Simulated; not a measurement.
Calculated with an electronic-structure code (gas phase, PBE0-D4/def2-TZVP geometries, no zero-point term in ΔE). CCSD(T)/CBS adds triple-zeta CCSD(T) − MP2 to the extrapolated MP2 energy (def2 sets, frozen cores). Functionals use def2-TZVPP. HSE06 is defined as in plane-wave codes. For Br outer-core shells are correlated without core-valence functions, which leaves a few kJ/mol of doubt a bond. Scalar relativity is left out up to krypton. Each species was taken in one conformer, which may not be the lowest.

`F[Si]([SiH3])(Cl)Br` + `BN([SiH2]C)C(C)(C)C` → `BN([SiH2][SiH3])C(C)(C)C` + `C[Si](F)(Cl)Br`  (redistribution)

**Question.** Is it downhill or uphill in electronic energy at CCSD(T)/CBS, and by how much? (An estimate is asked.)

**Answer.** The calculation gave: Downhill: ΔE = -11.0 kJ/mol.

**Question.** What do these levels give: HSE06-D4, B2PLYP, revPBE, MP2/def2-SVP, CCSD/def2-SVP, CCSD(T)/def2-SVP? (Estimate.)

**Answer.** The calculation gave: HSE06-D4 -12.0, B2PLYP -9.6, revPBE -8.1, MP2/def2-SVP -15.7, CCSD/def2-SVP -15.4, CCSD(T)/def2-SVP -15.2 kJ/mol.

Largest T1 diagnostic among the species: 0.012.

Leaving LDA and LC-ωPBE aside and taking each functional with its dispersion term where it has one, the values, not all of them listed here, spread over 6.1 kJ/mol, from B97M-V to BLYP-D4. At CCSD(T), def2-SVP lies −4.2 kJ/mol from the extrapolated value and def2-TZVPP −2.0 kJ/mol.

Wall times of runs on species here (8 to 24 atoms): BLYP-D4/def2-TZVPP single point (4 runs), 1.2 to 9 s each on 4 to 5 threads, plus one NVIDIA H100 GPU for 2 of the runs; PBE0-D4/def2-TZVP vibrational analysis (2 runs), 91 s to 2.5 min each on 4 threads. They ran on AMD EPYC 7R13 or Intel Xeon 6975P-C (where recorded). Some hosts and some GPUs were shared with other jobs. The program was a development build.
